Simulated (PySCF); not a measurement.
**Cf⁺ (californium, charge +1) across methods**

[Rn] 5f11, one real determinant (an excited configuration). Calculation: PySCF 2.14, in cc-pVDZ-X2C (9s8p6d4f1g, 100 functions); the spin-free X2C one-electron Hamiltonian (Gaussian nucleus).

```json
{"method": "LDA", "E (hartree)": "-32926.58", "mean ε 6p β (eV)": "-26.833", "mean ε 5f α (eV)": "-6.508", "mean ε 5f β (eV)": "-5.139", "Σ⟨r²⟩ (bohr²)": "60.76", "⟨S²⟩": "3.753"}
{"method": "PBE0", "E (hartree)": "-32944.53", "mean ε 6p β (eV)": "-27.978", "mean ε 5f α (eV)": "-7.991", "mean ε 5f β (eV)": "-6.481", "Σ⟨r²⟩ (bohr²)": "60.17", "⟨S²⟩": "3.754"}
{"method": "UHF", "E (hartree)": "-32935.04538", "mean ε 6p β (eV)": "-31.554", "mean ε 5f α (eV)": "-12.534", "mean ε 5f β (eV)": "-10.179", "Σ⟨r²⟩ (bohr²)": "59.43", "⟨S²⟩": "3.759"}
{"method": "PBE", "E (hartree)": "-32945.62", "mean ε 6p β (eV)": "-26.419", "mean ε 5f α (eV)": "-6.253", "mean ε 5f β (eV)": "-4.964", "Σ⟨r²⟩ (bohr²)": "60.68", "⟨S²⟩": "3.753"}
```

Question: Estimate the same row for r2SCAN.

Answer: E (hartree) = -32944.34; mean ε 6p β (eV) = -26.850; mean ε 5f α (eV) = -6.195; mean ε 5f β (eV) = -4.916; Σ⟨r²⟩ (bohr²) = 60.32; ⟨S²⟩ = 3.756.

⟨L²⟩ = 34.02 against 42 for a pure I term, so this real determinant mixes terms. Spin-orbit coupling, absent here, splits the open shell strongly.
